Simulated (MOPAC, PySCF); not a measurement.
[Cd(NH2)(OCH3)], neutral singlet in the gas phase. 

Cartesian coordinates (Å):
```xyz
9

Cd     0.2463     0.1191     0.0440
N     -0.0602    -0.1761     2.0202
H      0.7887     0.0694     2.5515
H     -0.2139    -1.1781     2.2093
O      0.4899     0.4535    -1.9014
C     -0.3520     1.3338    -2.6030
H     -1.4312     1.0356    -2.6056
H     -0.0318     1.3550    -3.6718
H     -0.3122     2.3933    -2.2432
```
Charge 0, multiplicity 1.

All levels are single points at this geometry (PBE-D3(BJ)/def2-SVP); Pople sets use spherical d functions. Orbital energies aren't observables, and empty levels follow the basis.

```
level                                     HOMO (eV)  LUMO (eV)  gap (eV)  dipole (D)  vertical IE, Delta-SCF (eV)
----------------------------------------  ---------  ---------  --------  ----------  ---------------------------
B3LYP-D3(BJ)/def2-TZVP in PySCF               -6.78      -1.42      5.37        1.32                            –
PBE-D3(BJ)/def2-TZVP in PySCF                 -5.51      -1.95      3.56        1.28                            –
TPSSh-D3(BJ)/def2-TZVP in PySCF               -6.18      -1.42      4.76        1.28                            –
B3LYP/6-311+G** (LANL2DZ on Cd) in PySCF      -6.71      -1.63      5.08        1.31                            –
B3LYP/6-31G* (LANL2DZ on Cd) in PySCF         -6.32      -1.14      5.17        1.44                         8.57
B3LYP/LANL2DZ in PySCF                        -6.37      -1.30      5.07        1.35                            –
BP86/6-31G* (LANL2DZ on Cd) in PySCF          -5.14      -1.79      3.35        1.40                            –
M06-2X/6-31G* (LANL2DZ on Cd) in PySCF        -8.06      -0.03      8.03        1.51                            –
PM3 in MOPAC                                  -8.82       0.34      9.16        1.62                            –
```
